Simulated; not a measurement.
Reactions of C$_{5}$H$_{12}$CdO (`[CH3][Cd][O]C(C)(C)C`).

Program: an electronic-structure code. Geometries: PBE0-D4/def2-TZVP. ΔE: electronic, gas phase. CCSD(T)/CBS adds triple-zeta CCSD(T) − MP2 to the extrapolated MP2 energy (def2 sets, frozen cores). This one scheme is used for every species. def2 core potentials past Kr. For Cd, Ge outer-core shells are correlated without core-valence functions, which leaves a few kJ/mol of doubt a bond. Scalar relativity is left out up to krypton. One conformer a species, not always the lowest.

Order these by ΔE at CCSD(T)/CBS, lowest first. (An estimate is asked.)
A. `[CH3][Cd][O]C(C)(C)C` + `[SiH3]N[SiH3]` → `CC(C)(C)N([SiH3])[SiH3]` + `[CH3][Cd][OH]`
B. `[CH3][Cd][O]C(C)(C)C` + `[SH][Ge][Cl]` → `[CH3][Cd][SH]` + `CC(C)(C)[O][Ge][Cl]`
C. `[CH3][Cd][O]C(C)(C)C` + CH₃OH → `[CH3][Cd][OH]` + `COC(C)(C)C`
D. `[CH3][Cd][O]C(C)(C)C` + `[CH3][Ge][Cl]` → dimethylcadmium + `CC(C)(C)[O][Ge][Cl]`
E. `[CH3][Cd][O]C(C)(C)C` → `[CH3][Cd][OH]` + isobutene
F. `[CH3][Cd][O]C(C)(C)C` + HCl → `[CH3][Cd][Cl]` + tert-butanol
G. `[CH3][Cd][O]C(C)(C)C` + `F[Si]Cl` → `[CH3][Cd][F]` + `CC(C)(C)O[Si]Cl`

F (-1.23 eV), B (-0.82 eV), D (-0.73 eV), G (-0.15 eV), C (-0.07 eV), A (+0.07 eV), E (+0.71 eV).

Largest T1 diagnostic: 0.014, for `[CH3][Cd][F]`.

Wall-clock times of runs on species here: PBE0-D4/def2-TZVP vibrational analysis (14 runs), 1.5 s to 2.8 min each. They ran on 2 to 4 threads of various AMD EPYC and Arm Neoverse processors (where recorded), plus one NVIDIA H100 GPU for 2 of the runs. Some shared hosts and GPUs; development build.
